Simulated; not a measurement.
Consider the redistribution: `CC(C)OB(O)Cl` + `B[SiH2]C` → `C[SiH2]B(O)Cl` + `BOC(C)C`.

Calculated with an electronic-structure code (gas phase, PBE0-D4/def2-TZVP geometries, no zero-point term in ΔE). CCSD(T)/CBS is the MP2 limit (def2-TZVPP, def2-QZVPP) plus CCSD(T) − MP2 in def2-TZVPP, frozen cores. DFT in def2-TZVPP. B3LYP here is the variant with VWN-RPA as its local correlation; programs differ in this. Each species was taken in one conformer, which may not be the lowest.

`CC(C)OB(O)Cl`:

```xyz
15

C    -0.054   -0.887   -1.341
C     0.369    0.181   -0.357
C     1.821    0.069    0.045
O    -0.414    0.060    0.835
B    -1.594    0.672    1.058
O    -2.270    0.461    2.213
Cl   -2.335    1.779   -0.112
H     0.541   -0.818   -2.254
H    -1.106   -0.772   -1.610
H     0.090   -1.881   -0.909
H     0.183    1.168   -0.791
H     2.018   -0.905    0.499
H     2.085    0.845    0.766
H     2.465    0.178   -0.830
H    -1.800   -0.150    2.787
```

`B[SiH2]C`:

Z-matrix (Å, degrees):
```
Si
C 1 1.876
B 1 2.010 2 116.0
H 1 1.496 2 109.7 3 -120.9
H 1 1.495 2 109.8 3 122.6
H 2 1.092 1 110.7 3 -60.3
H 2 1.092 1 110.7 3 59.3
H 2 1.092 1 111.2 3 179.5
H 3 1.197 1 119.3 2 177.5
H 3 1.197 1 123.7 2 -3.1
```

`C[SiH2]B(O)Cl`:

Cartesian coordinates in Å:
```
C 1.154 1.245 -0.430
Si 0.492 -0.247 0.488
B -1.269 -0.892 -0.287
O -2.353 -1.268 0.420
Cl -1.427 -0.995 -2.046
H 2.125 1.549 -0.036
H 0.469 2.091 -0.343
H 1.269 1.010 -1.490
H 0.302 0.068 1.938
H 1.467 -1.373 0.416
H -2.229 -1.188 1.370
```

`BOC(C)C`:

```xyz
14

B     0.258   -1.152    1.908
O    -0.118   -0.978    0.636
C     0.064    0.261   -0.055
C     0.987    0.019   -1.229
C    -1.295    0.774   -0.476
H     0.773   -0.250    2.518
H     0.060   -2.228    2.392
H     0.529    0.973    0.639
H     1.146    0.945   -1.784
H     1.956   -0.352   -0.890
H     0.552   -0.721   -1.905
H    -1.784    0.053   -1.136
H    -1.194    1.721   -1.011
H    -1.935    0.936    0.393
```

Is it downhill or uphill in electronic energy at CCSD(T)/CBS, and by how much? (Best estimate.)

The program gave: Downhill: ΔE = -0.28 eV.

What do these levels give: r2SCAN-D4, B3LYP-D4, ωB97X-V, ωB97M-V, B2PLYP, PBE, PBE0, MP2/def2-TZVPP, CCSD/def2-TZVPP, HF/CBS(def2), MP2/CBS(def2), CCSD/CBS(def2)? (An estimate is asked.)

The calculation gave: r2SCAN-D4 -0.29, B3LYP-D4 -0.31, ωB97X-V -0.27, ωB97M-V -0.28, B2PLYP -0.31, PBE -0.39, PBE0 -0.30, MP2/def2-TZVPP -0.29, CCSD/def2-TZVPP -0.23, HF/CBS(def2) -0.12, MP2/CBS(def2) -0.30, CCSD/CBS(def2) -0.24 eV.

Largest T1 diagnostic among the species: 0.013.

From PBE to PBE0 (25 % exact exchange), in def2-TZVPP and without D4, ΔE moves by +0.08 eV. In def2-TZVPP, CCSD(T) changes the Hartree–Fock value by −0.16 eV (the triples alone add −0.04 eV) and MP2 changes it by −0.18 eV.

Wall times of runs on species here (10 to 15 atoms): PBE0-D4/def2-TZVPP single point (4 runs), 2.1 to 4.3 s each on 2 to 4 threads, plus one NVIDIA H100 GPU for one of the runs; r2SCAN-D4/def2-TZVPP single point (4 runs), 4 to 5.5 s each on 2 to 4 threads, plus one NVIDIA H100 GPU for one of the runs; B97M-V/def2-TZVPP single point (2 runs), 8 to 8.5 s each on 2 to 4 threads; wB97M-V/def2-TZVPP single point (4 runs), 7 to 11 s each on 2 to 4 threads, plus one NVIDIA H100 GPU for one of the runs; PBE0-D4/def2-TZVP relaxation (4 runs), 13 to 26 s each on 2 to 4 threads, plus one NVIDIA H100 GPU for one of the runs; PBE0-D4/def2-TZVP vibrational analysis (2 runs), 82 s to 2.8 min each on 2 to 4 threads. They ran on AMD EPYC 7R13 or Arm Neoverse V2 (where recorded). Some hosts and some GPUs were shared, so the times are rough. The program was a development build.
